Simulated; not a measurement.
Reactions of CH$_{5}$BFNSi (`C[Si]1(F)BN1`).

Isolated molecules relaxed with PBE0-D4/def2-TZVP; ΔE leaves out vibrations. CCSD(T)/CBS is the MP2 limit (def2-TZVPP, def2-QZVPP) plus CCSD(T) − MP2 in def2-TZVPP, frozen cores. This one scheme is used for every species, atoms too. Functionals use def2-TZVPP. B3LYP here is the variant with VWN-RPA as its local correlation; programs differ in this. No spin–orbit coupling; open shells (•) take unrestricted orbitals. Spin–orbit coupling would lower the free atoms: a little for B, C, F, Si. One conformer a species, not always the lowest. Close contacts that the SMILES don't draw, and that count in the energies: Si···N 2.41 Å in `FC1NB[SiH2]1`.

| reaction | HF/CBS(def2) (kJ/mol) | B2PLYP (kJ/mol) | ωB97M-V (kJ/mol) | B3LYP-D4 (kJ/mol) |
| --- | --- | --- | --- | --- |
| `C[Si]1(F)BN1` → B• + C• + F• + 5 H• + N• + Si• | 2853 | 3849 | 3905 | 3887 |
| `C[Si]1(F)BN1` + HCl → `F[Si]1(Cl)BN1` + CH₄ | -104 | -99 | -97 | -99 |
| `C[Si]1(F)BN1` → `FC1NB[SiH2]1` | 262 | 264 | 261 | 256 |
| `C[Si]1(F)BN1` → `FBC1N[SiH2]1` | 177 | 179 | 180 | 176 |

(1) Give the CCSD(T)/CBS values in the same order. (An estimate is asked.)

Largest T1 diagnostic: 0.014, for `FC1NB[SiH2]1`.

Answers

(1) Computed: 3877, -97, 266, 183 kJ/mol.

Wall times of runs on species here (2 to 10 atoms): B97M-V/def2-TZVPP single point (3 runs), 0.7 to 11 s each; CCSD(T)/def2-TZVPP single point (6 runs), 0.25 s to 1.7 min each. They ran on 2 to 4 threads of AMD EPYC 9R45 or Arm Neoverse V1 (where recorded). Some hosts were shared with other jobs. The program was a development build.
